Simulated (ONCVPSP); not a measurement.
## Plane-wave convergence, ONCV potential for hafnium (Hf)

hafnium (Hf), optimised norm-conserving Vanderbilt (ONCV), made with ONCVPSP 4.0.1 (revPBE, fully relativistic). Core [Kr] 4d10 4f14, reference 5s2 5p6 5d2 (charge +2). Waves: 5s: rc 1.70 bohr, ncon 3, nbas 7, qcut 7.6 1/bohr, 2 projectors, debl 1.5 Ha; 5p: rc 1.45 bohr, ncon 5, nbas 9, qcut 5.3 1/bohr, 2 projectors, debl 2.7 Ha; 5d: rc 2.70 bohr, ncon 4, nbas 9, qcut 6.7 1/bohr, 2 projectors, debl 1.9 Ha; f scattering state at 0.13 Ha: rc 2.45 bohr, ncon 4, nbas 7, qcut 4.5 1/bohr, 1 projector. Local part: polynomial inside 1.30 bohr (lpopt 5, dvloc0 1 Ha). Core correction: Teter function, fcfact 4.5, rcfact 1.8.

Open shells are filled in proportion to 2j + 1.

In the s channel the program set the typed energies aside and used -3.008, 0.250 Ha.

**Question.** For each optimised wave give the share of its norm inside rc, the residual kinetic energy above qcut (Ha) and the cutoffs (Ha) for errors of 10, 1, 0.1 and 0.01 mHa per electron.

**Answer.**

```
               wave  norm inside rc  residual KE  10 mHa  1 mHa  0.1 mHa  0.01 mHa
                 5s           0.922      9.6e-07    15.3   19.6     23.0      25.9
      s projector 2           0.051      6.7e-07    12.5   18.2     22.3      25.6
           5p j=3/2           0.616      1.5e-02    16.4  101.1    123.0     135.8
p projector 2 j=3/2           0.046      4.4e-03     7.4   20.9     67.0     145.6
           5p j=1/2           0.705      1.2e-02    15.8  103.0    124.2     137.4
p projector 2 j=1/2           0.044      3.5e-03     7.8   20.9     65.9     113.7
           5d j=5/2           0.773      1.7e-09     8.7   11.7     14.4      16.6
d projector 2 j=5/2           0.139      6.4e-09     9.0   12.3     15.2      17.4
           5d j=3/2           0.795      2.1e-09     9.0   12.1     14.7      16.9
d projector 2 j=3/2           0.142      1.0e-08     9.3   12.6     15.5      17.7
f projector 1 j=7/2           0.187      3.5e-04     5.1    8.6     19.8      32.6
f projector 1 j=5/2           0.190      3.1e-04     5.1    8.5     17.9      32.2
```

The occupied waves need 103 Ha and 124 Ha for 1 and 0.1 mHa.

The ONCVPSP run behind this needed 9.7 s of wall time on one thread (processor not recorded).
